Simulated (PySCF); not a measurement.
**Telling isomers of C$_{6}$H$_{9}$FOSi apart by NMR**

[PySCF 2.14.0 with density-fitted response routines: NMR shieldings at PBE0/pcSseg-1/GIAO; geometry from GFN2-xTB; single conformer; rapidly exchanging positions averaged; non-relativistic; in vacuum]

δ = σ(ref) − σ, references computed at the same level: 1H and 13C vs TMS. Splittings of carbon signals by F and P are missing where no couplings were computed. Where no couplings were computed, multiplicities follow the n + 1 count of equivalent neighbours, and m marks all less simple cases (inequivalent or close neighbours, rings, F or P nearby). Shifts are as computed. Against solution values, carbons near 30 ppm lie about +3 ppm off and those near 130 ppm about +5 ppm. Of 1211 compounds with measured shifts, 218 miss one by over three times the rms of a fit or turn the order of signals round; such compounds aren't used in these exercises.

(1) Tabulate the signals of `C#C[C@@H]1COC[C@H](F)[SiH2]1`, `C=CC1=C(F)[Si@H](OC)C1`, `C[SiH2]c1ccc(CF)o1`, `C=C[C@@H]1C(=C)[C@@H]1O[SiH2]F` and their relative energies.

(2) What is the quickest way to tell C#C[C@@H]1COC[C@H](F)[SiH2]1 from C[SiH2]c1ccc(CF)o1?

(3) What is the quickest way to tell C=CC1=C(F)[Si@H](OC)C1 from C[SiH2]c1ccc(CF)o1?

(4) What is the quickest way to tell C#C[C@@H]1COC[C@H](F)[SiH2]1 from C=CC1=C(F)[Si@H](OC)C1?

## Answers

(1) 
```json
{"SMILES": "C#C[C@@H]1COC[C@H](F)[SiH2]1", "carbon types": "1×C 3×CH 2×CH2", "δC": "85.1, 83.3, 76.6, 76.4, 75.3, 17.1", "δH": "4.79 (m, 1H), 4.64 (m, 1H), 4.55 (m, 1H), 4.49 (m, 1H), 4.15 (m, 1H), 3.50 (m, 1H), 3.37 (m, 1H), 2.23 (m, 1H), 1.52 (d, 1H)", "E rel. (kcal/mol)": "47.2"}
{"SMILES": "C=CC1=C(F)[Si@H](OC)C1", "carbon types": "2×C 1×CH 2×CH2 1×CH3", "δC": "174.8, 142.9, 135.2, 124.7, 54.3, 14.2", "δH": "7.19 (m, 1H), 5.65 (m, 1H), 5.56 (m, 1H), 5.52 (m, 1H), 4.01 (s, 3H), 1.43 (m, 1H), 1.35 (m, 1H)", "E rel. (kcal/mol)": "9.1"}
{"SMILES": "C[SiH2]c1ccc(CF)o1", "carbon types": "2×C 2×CH 1×CH2 1×CH3", "δC": "162.0, 159.2, 129.7, 120.7, 79.2, -4.5", "δH": "7.11 (m, 1H), 7.02 (m, 1H), 5.65 (m, 2H), 4.76 (q, 2H), 0.31 (t, 3H)", "E rel. (kcal/mol)": "0.0"}
{"SMILES": "C=C[C@@H]1C(=C)[C@@H]1O[SiH2]F", "carbon types": "1×C 3×CH 2×CH2", "δC": "145.6, 142.9, 125.5, 116.7, 57.1, 34.6", "δH": "6.25 (m, 1H), 6.10 (m, 1H), 5.78 (m, 1H), 5.58 (m, 1H), 5.36 (m, 1H), 4.93 (m, 1H), 4.85 (m, 1H), 4.46 (m, 1H), 2.34 (m, 1H)", "E rel. (kcal/mol)": "0.3"}
```

Energies are electronic energies at PBE0/pcSseg-1 on these geometries, without zero-point or thermal terms, each for the one conformer computed, which needn't be the lowest.

(2) Both give the same number of carbon signals, but DEPT or the intensities differ. The first has an alkyne carbon (C) at 85.1 ppm, the second a substituted aromatic carbon next to the ring oxygen (C) at 162.0 ppm. In the proton spectra the most deshielded non-exchanging signals are 4.79 (m, 1H) and 7.11 (m, 1H).

(3) Both give the same number of carbon signals, but DEPT or the intensities differ. The first has an allylic sp3 CH2 bonded to Si at 14.2 ppm, the second a methyl carbon bonded to Si (CH3) at -4.5 ppm. Their most deshielded carbons lie at 174.8 and 162.0 ppm.

(4) Both give the same number of carbon signals, but DEPT or the intensities differ. The first has a propargylic sp3 CH bonded to Si at 17.1 ppm, the second a fully substituted alkene carbon (C) at 174.8 ppm. Their most deshielded carbons lie at 85.1 and 174.8 ppm. In the proton spectra the most deshielded non-exchanging signals are 4.79 (m, 1H) and 7.19 (m, 1H).

Time and hardware: 4 timed runs behind this (PBE0/pcSseg-1 NMR shielding; inputs of 18 atoms) took 64 s to 1.8 min of wall time each, on one thread of Arm Neoverse N1 or Intel Xeon at 2.5 GHz. The hosts were shared with other jobs, which can slow a run.
